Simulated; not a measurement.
Question: These are the eigenvalues of the occupied orbitals of an atom or ion with whole-number occupations (hartree). Method: Dirac Kohn-Sham, relativistic LDA (MacDonald-Vosko exchange, VWN5 correlation), spin-unpolarised, spherical densities, finite nucleus; Fermi nuclear charge, rms radius of each element as measured or else 0.836 A^(1/3) + 0.57 fm; computed with a radial shooting solver on a logarithmic mesh with Libxc functionals.

| orbital | eigenvalue |
|---|---|
| 1s1/2 | -4061.259 |
| 2s1/2 | -953.5147 |
| 2p1/2 | -932.6350 |
| 2p3/2 | -817.9118 |
| 3s1/2 | -391.5071 |

Which element is it, and in what charge state? The configuration may be excited. Open shells, if any, fill j = l - 1/2 first.

Answer: Z = 88, radium, charge +76: Ra76+ in [Ne] 3s2. The list shows which subshells hold electrons but not how many an open one holds; the 1s level, -4061.3 hartree, gives Z - s = 90.1 by -(Z - s)^2/2, which with screening and relativity narrows Z to a few neighbours, and the depths of the outer levels then fix element, charge and occupations together.

Time and hardware: the run behind this took 0.07 s of wall time on one thread (processor not recorded).
